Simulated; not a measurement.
Ionisation of neutral rutherfordium, [Rn] 5f14 6d2 7s2, to [Rn] 5f14 6d1 7s2 as the strength of local exchange is varied. Method: scalar-relativistic Kohn-Sham, Slater X-alpha exchange (alpha = 2/3 is LDA exchange), no correlation, spin-polarised, spherical densities, finite nucleus; open shells are filled with parallel spins first (spin-orbit coupling, left out, can overturn this in heavy ions); Fermi nuclear charge, rms radius 5.95 fm (estimated from 0.836 A^(1/3) + 0.57 fm); computed with a radial shooting solver on a logarithmic mesh with Libxc functionals.

| alpha | E(Rf) (hartree) | exchange (hartree) | IE (eV) | -e of the level emptied (eV) | <r> of it (bohr) |
|---|---|---|---|---|---|
| 0.619 | -38390.6838 | -522.3244 | 4.751 | 1.523 (6d) | 2.960 |
| 0.667 | -38431.6404 | -563.4690 | 5.182 | 1.856 (6d) | 2.867 |
| 0.69 | -38451.2820 | -583.2165 | 5.395 | 2.025 (6d) | 2.827 |
| 0.795 | -38541.0861 | -673.6350 | 6.418 | 2.863 (6d) | 2.666 |
| 0.807 | -38551.3636 | -683.9964 | 6.540 | 2.965 (6d) | 2.650 |
| 0.967 | -38688.6749 | -822.6929 | 8.266 | 4.453 (6d) | 2.465 |

NIST Atomic Spectra Database: 6.02 +/- 0.04 eV (theoretical). The Delta-SCF value meets it near alpha = 0.75. Open shells are spherical and high-spin; term and fine-structure splittings are not resolved. Spin-orbit splitting is averaged out at the scalar-relativistic level.

Run times: 12 timed runs behind this took 0.45 to 0.55 s of wall time each (median 0.47 s), on one thread (processor not recorded).
